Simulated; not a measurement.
# Nudged elastic band run: CH₇InO₂S

Input file:

```yaml
crystal:
  periodic: [false, false, false]
  atoms:
    - { symbol: In, position_ang: [-0.161006, -0.227104, -1.190849] }
    - { symbol: S, position_ang: [2.027615, 0.352448, -1.960841] }
    - { symbol: O, position_ang: [-0.766036, -2.076312, -0.743993] }
    - { symbol: O, position_ang: [-1.54722, 1.203103, -1.108719] }
    - { symbol: H, position_ang: [1.246186, 0.422667, 1.350116] }
    - { symbol: C, position_ang: [0.25347, 0.199035, 1.764227] }
    - { symbol: H, position_ang: [1.661824, 1.643617, -2.115749] }
    - { symbol: H, position_ang: [-0.076167, -2.736659, -0.876456] }
    - { symbol: H, position_ang: [-2.405502, 0.837654, -0.861896] }
    - { symbol: H, position_ang: [0.288997, 0.325405, 2.853218] }
    - { symbol: H, position_ang: [-0.030914, -0.838426, 1.538499] }
    - { symbol: H, position_ang: [-0.491245, 0.894472, 1.352343] }
basis:
  gaussian: { orbitals: def2-SVP }
hamiltonian:
  xc: r2scanh
  dispersion: d4
neb:
  order_check: false
  images: 5
  f_tol: 0.05
  max_iterations: 60
  final_atoms:
    - { symbol: In, position_ang: [0.37067273, -0.22047706, -0.04321909] }
    - { symbol: S, position_ang: [2.46528554, 0.3617197, -1.11654447] }
    - { symbol: O, position_ang: [-0.58190055, -1.51522224, -1.33235426] }
    - { symbol: O, position_ang: [-1.06212816, 0.9486305, -1.47842306] }
    - { symbol: H, position_ang: [2.85673223, 1.17985739, -0.11747295] }
    - { symbol: C, position_ang: [-0.2464839, 0.01899122, 1.99844767] }
    - { symbol: H, position_ang: [-0.53881322, 1.35559413, -2.18142967] }
    - { symbol: H, position_ang: [-0.96651319, -2.33120612, -1.00076196] }
    - { symbol: H, position_ang: [-1.23344173, 0.01171109, -1.7784142] }
    - { symbol: H, position_ang: [0.39545955, -0.57471012, 2.66139552] }
    - { symbol: H, position_ang: [-1.28714661, -0.31142737, 2.10640369] }
    - { symbol: H, position_ang: [-0.17172069, 1.07643887, 2.28227278] }
  initial_path:
    images:
      - { positions_ang: [[-0.161006, -0.227104, -1.190849], [2.027615, 0.352448, -1.960841], [-0.766036, -2.076312, -0.743993], [-1.54722, 1.203103, -1.108719], [1.246186, 0.422667, 1.350116], [0.25347, 0.199035, 1.764227], [1.661824, 1.643617, -2.115749], [-0.076167, -2.736659, -0.876456], [-2.405502, 0.837654, -0.861896], [0.288997, 0.325405, 2.853218], [-0.030914, -0.838426, 1.538499], [-0.491245, 0.894472, 1.352343]] }
      - { positions_ang: [[-0.27357356, -0.23985585, -1.06674663], [2.11508424, 0.37660086, -1.66178646], [-0.86530934, -2.0969986, -0.81427397], [-1.69865513, 1.12399203, -1.09727678], [1.29242935, 0.40068237, 1.0646455], [0.30627709, 0.23745754, 1.67048394], [1.75643058, 1.66463433, -1.78427721], [-0.1667619, -2.74606754, -0.93427953], [-2.52250923, 0.6974326, -1.00842003], [0.53160613, 0.40546036, 2.68653772], [-0.02986467, -0.78065969, 1.58268066], [-0.44515157, 0.95722158, 1.3626128]] }
      - { positions_ang: [[-0.38614112, -0.2526077, -0.94264426], [2.20255347, 0.40075371, -1.36273192], [-0.96458267, -2.1176852, -0.88455495], [-1.85009026, 1.04488106, -1.08583457], [1.3386727, 0.37869775, 0.779175], [0.35908419, 0.27588009, 1.57674088], [1.85103717, 1.68565167, -1.45280541], [-0.25735679, -2.75547609, -0.99210306], [-2.63951646, 0.55721121, -1.15494407], [0.77421527, 0.48551572, 2.51985744], [-0.02881534, -0.72289338, 1.62686233], [-0.39905815, 1.01997116, 1.3728826]] }
      - { positions_ang: [[-0.49870868, -0.26535954, -0.81854189], [2.29002271, 0.42490657, -1.06367739], [-1.06385601, -2.1383718, -0.95483592], [-2.00152539, 0.96577009, -1.07439235], [1.38491604, 0.35671312, 0.4937045], [0.41189128, 0.31430263, 1.48299781], [1.94564375, 1.706669, -1.12133362], [-0.34795169, -2.76488463, -1.04992659], [-2.75652369, 0.41698981, -1.3014681], [1.0168244, 0.56557108, 2.35317716], [-0.02776601, -0.66512707, 1.67104399], [-0.35296472, 1.08272075, 1.3831524]] }
      - { positions_ang: [[-0.20891488, -0.25039872, -0.56010096], [2.34844365, 0.40384428, -1.08129975], [-0.90320419, -1.93065528, -1.08067537], [-1.68839298, 0.9600569, -1.20906926], [1.87552144, 0.63109454, 0.28997868], [0.19243289, 0.2158655, 1.65481443], [1.11749143, 1.58964404, -1.47469897], [-0.55413885, -2.62032513, -1.03353838], [-2.2488297, 0.28189691, -1.46045014], [0.80970279, 0.18547735, 2.45591661], [-0.44755955, -0.54722717, 1.81616389], [-0.29255004, 1.08062679, 1.68285919]] }
      - { positions_ang: [[0.08087892, -0.23543789, -0.30166002], [2.4068646, 0.38278199, -1.09892211], [-0.74255237, -1.72293876, -1.20651481], [-1.37526057, 0.9543437, -1.34374616], [2.36612683, 0.90547596, 0.08625287], [-0.02702551, 0.11742836, 1.82663105], [0.2893391, 1.47261909, -1.82806432], [-0.76032602, -2.47576563, -1.01715017], [-1.74113572, 0.146804, -1.61943217], [0.60258117, -0.19461639, 2.55865607], [-0.86735308, -0.42932727, 1.96128379], [-0.23213537, 1.07853283, 1.98256599]] }
      - { positions_ang: [[0.37067273, -0.22047706, -0.04321909], [2.46528554, 0.3617197, -1.11654447], [-0.58190055, -1.51522224, -1.33235426], [-1.06212816, 0.9486305, -1.47842306], [2.85673223, 1.17985739, -0.11747295], [-0.2464839, 0.01899122, 1.99844767], [-0.53881322, 1.35559413, -2.18142967], [-0.96651319, -2.33120612, -1.00076196], [-1.23344173, 0.01171109, -1.7784142], [0.39545955, -0.57471012, 2.66139552], [-1.28714661, -0.31142737, 2.10640369], [-0.17172069, 1.07643887, 2.28227278]] }
```

Command:

```bash
$ dft run input.yaml --threads 4 --pin off --max-ram 5120MiB --backend cpu --events-out ev --progress --plain --runs-dir out
```

Output, in part (warnings, iteration lines, the closing report on the highest movable image, with atoms numbered from 0):

```
NEB end point (image 0): max|allowed force component| = 1.477e-2 eV/Å (the criterion of neb.relax_end_points is 1.000e-2)
NEB end point (image 6): max|allowed force component| = 1.122e-2 eV/Å (the criterion of neb.relax_end_points is 1.000e-2)
NEB iter   1: max|band force component| = 1.932e1 eV/Å  barrier→ = 6.0327 eV  barrier← = 6.3607 eV  Δτ_max = 0.2000 Å  (198 SCF iters)
NEB iter   2: max|band force component| = 2.493e0 eV/Å  barrier→ = 2.6146 eV  barrier← = 2.9425 eV  Δτ_max = 0.1980 Å  (157 SCF iters)
NEB iter   3: max|band force component| = 2.237e0 eV/Å  barrier→ = 2.3893 eV  barrier← = 2.7173 eV  Δτ_max = 0.2000 Å  (153 SCF iters)
NEB iter   4: max|band force component| = 3.000e0 eV/Å  barrier→ = 2.3069 eV  barrier← = 2.6348 eV  Δτ_max = 0.1003 Å  (153 SCF iters)
NEB iter   5: max|band force component| = 2.107e0 eV/Å  barrier→ = 1.8443 eV  barrier← = 2.1723 eV  Δτ_max = 0.1000 Å  (144 SCF iters)
NEB iter   6: max|band force component| = 1.190e0 eV/Å  barrier→ = 1.5345 eV  barrier← = 1.8625 eV  Δτ_max = 0.1004 Å  (146 SCF iters)
NEB iter   7: max|band force component| = 1.144e0 eV/Å  barrier→ = 1.3463 eV  barrier← = 1.6743 eV  Δτ_max = 0.0503 Å  (147 SCF iters)
NEB iter   8: max|band force component| = 1.334e0 eV/Å  barrier→ = 1.3008 eV  barrier← = 1.6288 eV  Δτ_max = 0.0502 Å  (143 SCF iters)
NEB iter   9: max|band force component| = 1.120e0 eV/Å  barrier→ = 1.2491 eV  barrier← = 1.5771 eV  Δτ_max = 0.1008 Å  (144 SCF iters)
NEB iter  10: max|band force component| = 7.604e-1 eV/Å  barrier→ = 1.2909 eV  barrier← = 1.6189 eV  Δτ_max = 0.1966 Å  (147 SCF iters)
NEB iter  11: max|band force component| = 1.443e0 eV/Å  barrier→ = 1.3792 eV  barrier← = 1.7071 eV  CI = image 2  Δτ_max = 0.1980 Å  (149 SCF iters)
NEB iter  12: max|band force component| = 1.471e0 eV/Å  barrier→ = 1.4652 eV  barrier← = 1.7932 eV  CI = image 2  Δτ_max = 0.2000 Å  (145 SCF iters)
NEB iter  13: max|band force component| = 1.776e0 eV/Å  barrier→ = 2.0531 eV  barrier← = 2.3810 eV  CI = image 2  Δτ_max = 0.1985 Å  (152 SCF iters)
NEB iter  14: max|band force component| = 9.078e-1 eV/Å  barrier→ = 2.0781 eV  barrier← = 2.4061 eV  CI = image 2  Δτ_max = 0.1980 Å  (150 SCF iters)
NEB iter  15: max|band force component| = 2.470e-1 eV/Å  barrier→ = 1.9823 eV  barrier← = 2.3103 eV  CI = image 2  Δτ_max = 0.0582 Å  (146 SCF iters)
NEB iter  16: max|band force component| = 1.297e-1 eV/Å  barrier→ = 1.9651 eV  barrier← = 2.2930 eV  CI = image 2  Δτ_max = 0.0682 Å  (135 SCF iters)
NEB iter  17: max|band force component| = 1.659e-1 eV/Å  barrier→ = 1.9591 eV  barrier← = 2.2870 eV  CI = image 2  Δτ_max = 0.0340 Å  (142 SCF iters)
NEB iter  18: max|band force component| = 5.732e-2 eV/Å  barrier→ = 1.9566 eV  barrier← = 2.2846 eV  CI = image 2  Δτ_max = 0.0683 Å  (130 SCF iters)
NEB iter  19: max|band force component| = 1.010e-1 eV/Å  barrier→ = 1.9546 eV  barrier← = 2.2826 eV  CI = image 2  Δτ_max = 0.0343 Å  (146 SCF iters)
NEB iter  20: max|band force component| = 1.107e-1 eV/Å  barrier→ = 1.9540 eV  barrier← = 2.2820 eV  CI = image 2  Δτ_max = 0.0171 Å  (140 SCF iters)
NEB iter  21: max|band force component| = 9.095e-2 eV/Å  barrier→ = 1.9537 eV  barrier← = 2.2817 eV  CI = image 2  Δτ_max = 0.0172 Å  (127 SCF iters)
NEB iter  22: max|band force component| = 1.003e-1 eV/Å  barrier→ = 1.9534 eV  barrier← = 2.2814 eV  CI = image 2  Δτ_max = 0.0343 Å  (127 SCF iters)
NEB iter  23: max|band force component| = 1.632e-1 eV/Å  barrier→ = 1.9530 eV  barrier← = 2.2810 eV  CI = image 2  Δτ_max = 0.0686 Å  (139 SCF iters)
NEB iter  24: max|band force component| = 3.473e-1 eV/Å  barrier→ = 1.9525 eV  barrier← = 2.2805 eV  CI = image 2  Δτ_max = 0.0342 Å  (140 SCF iters)
NEB iter  25: max|band force component| = 3.739e-1 eV/Å  barrier→ = 1.9524 eV  barrier← = 2.2804 eV  CI = image 2  Δτ_max = 0.0679 Å  (137 SCF iters)
NEB iter  26: max|band force component| = 3.762e-1 eV/Å  barrier→ = 1.9523 eV  barrier← = 2.2803 eV  CI = image 2  Δτ_max = 0.1366 Å  (133 SCF iters)
NEB iter  27: max|band force component| = 3.663e-1 eV/Å  barrier→ = 1.9523 eV  barrier← = 2.2803 eV  CI = image 2  Δτ_max = 0.1360 Å  (130 SCF iters)
NEB iter  28: max|band force component| = 8.774e-1 eV/Å  barrier→ = 1.9523 eV  barrier← = 2.2803 eV  CI = image 2  Δτ_max = 0.0496 Å  (129 SCF iters)
NEB iter  29: max|band force component| = 6.457e-1 eV/Å  barrier→ = 1.9523 eV  barrier← = 2.2803 eV  CI = image 2  Δτ_max = 0.0288 Å  (127 SCF iters)
NEB iter  30: max|band force component| = 4.306e-1 eV/Å  barrier→ = 1.9523 eV  barrier← = 2.2803 eV  CI = image 2  Δτ_max = 0.0678 Å  (117 SCF iters)
NEB iter  31: max|band force component| = 2.492e-1 eV/Å  barrier→ = 1.9523 eV  barrier← = 2.2803 eV  CI = image 2  Δτ_max = 0.0115 Å  (123 SCF iters)
NEB iter  32: max|band force component| = 8.254e-2 eV/Å  barrier→ = 1.9523 eV  barrier← = 2.2803 eV  CI = image 2  Δτ_max = 0.0377 Å  (111 SCF iters)
NEB iter  33: max|band force component| = 5.326e-2 eV/Å  barrier→ = 1.9523 eV  barrier← = 2.2803 eV  CI = image 2  Δτ_max = 0.0184 Å  (128 SCF iters)
NEB iter  34: max|band force component| = 1.616e-2 eV/Å  barrier→ = 1.9523 eV  barrier← = 2.2803 eV  CI = image 2  Δτ_max = 0.0000 Å  (254 SCF iters)
Total energy: -21244.41564417 eV, -780.7178749411 hartree
Atom 0 at    -0.517662    -0.371156    -0.532536 Å, force     0.000002     0.000757    -0.000107 eV/Å
Atom 1 at     1.964505     0.383496    -1.085135 Å, force     0.000224     0.000022    -0.000067 eV/Å
Atom 2 at    -0.869954    -2.316754    -0.838565 Å, force    -0.000074    -0.000210     0.000016 eV/Å
Atom 3 at    -1.758902     1.088529    -1.093604 Å, force    -0.000133    -0.000263     0.000109 eV/Å
Atom 4 at     1.223538     0.351432     0.375091 Å, force    -0.000730     0.000261     0.000436 eV/Å
Atom 5 at     0.249915     0.262857     1.562383 Å, force     0.001557    -0.000000    -0.000615 eV/Å
Atom 6 at     1.482713     1.621877    -1.329545 Å, force    -0.000239    -0.000200     0.000076 eV/Å
Atom 7 at    -0.089001    -2.766371    -1.181697 Å, force     0.000194     0.000042     0.000012 eV/Å
Atom 8 at    -2.378475     0.783814    -1.766705 Å, force    -0.000021     0.000064    -0.000036 eV/Å
Atom 9 at     1.235850     0.293822     2.054722 Å, force    -0.000228    -0.000534     0.000274 eV/Å
Atom 10 at    -0.286269    -0.550224     2.081186 Å, force    -0.000506     0.000202     0.000449 eV/Å
Atom 11 at    -0.256257     1.218580     1.754305 Å, force    -0.000046    -0.000140    -0.000548 eV/Å
Dipole moment:     0.219696     0.044141     0.105372 e Å
```

The forces met the threshold. Neighbouring images differ by up to 1.8 eV, so the band resolves the path poorly. A vibrational analysis at the climbing image gives one clearly imaginary mode, 1236i cm⁻¹: a first-order saddle point. The orbitals stay closed-shell, which can raise the energy where a bond breaks towards radicals; this wasn't checked here.

Final band (atoms are numbered from 1 in the order of the input):

```csv
image,path coordinate (Å),energy (kcal/mol),S2–H7 (Å),H5–C6 (Å),In1–C6 (Å)
0,0.00,0.0,1.35,1.10,3.01
1,1.40,2.7,1.35,1.10,3.01
2,2.81,45.0,1.35,1.54,2.32
3,4.27,21.6,1.35,2.72,2.15
4,5.73,6.3,2.09,2.92,2.12
5,7.19,-5.9,2.79,3.63,2.14
6,8.65,-7.6,3.34,3.93,2.15
```

The run took 16 min on 4 threads of Arm Neoverse N1, with other jobs on the host, peak memory 0.37 GiB.
